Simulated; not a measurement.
Species: Bk XL. Configuration: [Kr] 4d10 4f12 (the NIST ground configuration). All-electron calculation, non-relativistic Kohn-Sham, LDA (Slater exchange, Perdew-Wang correlation), spin-unpolarised, spherical densities, point nucleus; relativity is left out, which matters for an element this heavy. Program: a radial shooting solver on a logarithmic mesh with Libxc functionals.

Unscreened Slater integrals over Kohn-Sham orbitals (eV).

| integral | value |
|---|---|
| F0(4f,4f) | 82.501 |
| F2(4f,4f) | 43.714 |
| F4(4f,4f) | 28.525 |
| F6(4f,4f) | 20.869 |
| F0(4f,4d) | 78.311 |
| F2(4f,4d) | 38.987 |
| F4(4f,4d) | 25.257 |
| G1(4f,4d) | 40.192 |
| G3(4f,4d) | 27.588 |
| G5(4f,4d) | 20.223 |
| F0(4f,4p) | 76.977 |
| F2(4f,4p) | 38.322 |
| G2(4f,4p) | 29.384 |
| G4(4f,4p) | 21.703 |
| F0(4f,4s) | 76.594 |
| G3(4f,4s) | 24.326 |
| F0(4d,4d) | 75.926 |
| F2(4d,4d) | 38.924 |
| F4(4d,4d) | 26.435 |
| F0(4d,4p) | 74.734 |
| F2(4d,4p) | 38.468 |
| G1(4d,4p) | 47.010 |
| G3(4d,4p) | 30.280 |
| F0(4d,4s) | 74.359 |
| G2(4d,4s) | 35.851 |
| F0(4p,4p) | 73.828 |
| F2(4p,4p) | 38.753 |
| F0(4p,4s) | 73.479 |
| G1(4p,4s) | 49.707 |
| F0(4s,4s) | 73.180 |

Derived for the open shells (J is the average intra-shell exchange parameter used in DFT+U). 4f: F4/F2 = 0.653, F6/F2 = 0.477, J = (286 F2 + 195 F4 + 250 F6)/6435 = 3.618 eV.

Timing: the calculation behind this needed 0.1 s of wall time on one thread (processor not recorded).
